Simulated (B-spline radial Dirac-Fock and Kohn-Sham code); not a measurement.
## Electron momentum distribution of Fr⁶⁶⁺: Compton profiles

System: Fr⁶⁶⁺ in the configuration [Ar] 3d3.

The run's input, task.json:

```json
{"items": [{
  "Z": 87,
  "q": 66,
  "cfg": [[1, 0, 2], [2, 0, 2], [2, 1, 6], [3, 0, 2], [3, 1, 6], [3, 2, 3]],
  "A": 223,
  "rrms": 5.6951,
  "do": ["scatter"],
  "s": [0.0, 0.05, 0.1, 0.15, 0.2, 0.25, 0.3, 0.35, 0.4, 0.45, 0.5, 0.6, 0.7, 0.8, 0.9, 1.0, 1.1, 1.2, 1.4, 1.6, 1.8, 2.0, 2.5, 3.0, 3.5, 4.0, 5.0, 6.0],
  "pz": [0, 0.1, 0.2, 0.3, 0.4, 0.5, 0.6, 0.8, 1.0, 1.2, 1.4, 1.6, 1.8, 2.0, 2.5, 3.0, 4.0, 5.0, 7.0, 10.0, 15.0, 20.0, 30.0, 40.0, 60.0, 100.0],
  "hv_scatter": [1000, 5000, 8047.8, 20000, 50000, 100000, 500000, 1000000]
}]}
```

Launch: `python xray_run.py task.json out`

These are calculated numbers from an atomic code on a B-spline grid; the model is the impulse approximation on Dirac-Fock densities. pz is in atomic units of momentum; subshell profiles are per electron, for a selection of subshells; open shells are spread over both j values by their weights.

| pz | J total | J 2p3/2 | J 3s1/2 | J 3p3/2 | J 3d5/2 |
| --- | --- | --- | --- | --- | --- |
| 0 | 0.5745 | 0.0160 | 0.0586 | 0.0374 | 0.0247 |
| 0.8 | 0.5731 | 0.0160 | 0.0580 | 0.0374 | 0.0247 |
| 1 | 0.5723 | 0.0160 | 0.0576 | 0.0374 | 0.0247 |
| 1.2 | 0.5713 | 0.0160 | 0.0572 | 0.0374 | 0.0247 |
| 1.4 | 0.5702 | 0.0160 | 0.0567 | 0.0374 | 0.0247 |
| 1.6 | 0.5689 | 0.0160 | 0.0561 | 0.0374 | 0.0247 |
| 1.8 | 0.5674 | 0.0160 | 0.0554 | 0.0374 | 0.0247 |
| 2 | 0.5657 | 0.0160 | 0.0547 | 0.0373 | 0.0247 |
| 2.5 | 0.5607 | 0.0160 | 0.0527 | 0.0373 | 0.0247 |
| 3 | 0.5546 | 0.0160 | 0.0502 | 0.0371 | 0.0247 |
| 4 | 0.5393 | 0.0160 | 0.0446 | 0.0366 | 0.0247 |
| 5 | 0.5198 | 0.0160 | 0.0383 | 0.0357 | 0.0247 |
| 7 | 0.4705 | 0.0159 | 0.0258 | 0.0322 | 0.0244 |
| 10 | 0.3819 | 0.0156 | 0.0122 | 0.0235 | 0.0231 |
| 15 | 0.2480 | 0.0143 | 0.00529 | 0.00913 | 0.0178 |
| 20 | 0.1645 | 0.0122 | 0.00502 | 0.00296 | 0.0109 |
| 30 | 0.08449 | 0.00723 | 0.00214 | 0.00187 | 0.00281 |
| 40 | 0.04621 | 0.00361 | 0.000461 | 0.00132 | 0.000644 |
| 60 | 0.01645 | 0.000798 | 0.000169 | 0.000320 | 4.41e-05 |
| 100 | 0.003831 | 5.61e-05 | 8.23e-05 | 2.09e-05 | < 1e-6 |

J(0) = 0.5745. The 3p3/2 subshell gives the largest part, 26 %.

Mean momentum ⟨p⟩ by subshell (a.u.): 1s1/2 100, 2s1/2 36.1, 2p1/2 46.9, 2p3/2 39.1, 3s1/2 19.2, 3p1/2 22.7, 3p3/2 20.5, 3d3/2 24.4, 3d5/2 23.7.
